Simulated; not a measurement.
## Energy profile

The step: CH₅BClN ([CH3][NH][BH][Cl]) → CH₄BN ([BH][N][CH3]) + HCl; bonds formed: Cl2–H5; bonds broken: B1–Cl2, N3–H5 (atoms numbered as in the saddle structure below).

```
9
angstrom
B -1.0434 -0.6824 0.6157
Cl -2.5390 0.7214 -0.8567
N -0.0573 -0.0745 0.0701
C 1.3417 0.1528 -0.0754
H -1.0444 0.5573 -0.6102
H -1.8087 -1.3356 1.2189
H 1.5794 1.1946 0.1509
H 1.6506 -0.0451 -1.1042
H 1.9212 -0.4886 0.5909
```

Electronic energies by CCSD(T) at an estimated basis limit (MP2 extrapolated from triple and quadruple zeta, plus CCSD(T) − MP2 in triple zeta), on PBE0-D4/def2-TZVP structures; CH₅BClN, singlet; no counterpoise correction. Basis: def2-TZVPP and def2-QZVPP; cores frozen in the correlated methods. Extrapolation: Hartree–Fock as exp(−7.88 √X), correlation as X^−2.97.

Q: Give the profile in kcal/mol, counted from the start structure. (To be estimated.)

A: The calculation gives:
```
                                                                                                  point  kcal/mol
                                                                                        start structure      0.00
                                                                                                 saddle     68.31
                                                                                          end structure     48.09
separated: CH₄BN (linked as [BH][N][CH3]; B1, N3, C4, H6, H7, H8, H9; singlet) + HCl (Cl2, H5; singlet)     51.91
```

The T1 diagnostic stays at or below 0.015.

For scale, one of the runs: CCSD(T)/def2-TZVPP, 205 basis functions, launched by `dft run in.yaml --threads 4 --pin off --events-out ev --progress --plain --max-ram 9574MiB`. The run took 54 s on 4 CPU threads of an Intel Xeon (shared host), with 2.7 GiB of host memory at its peak.
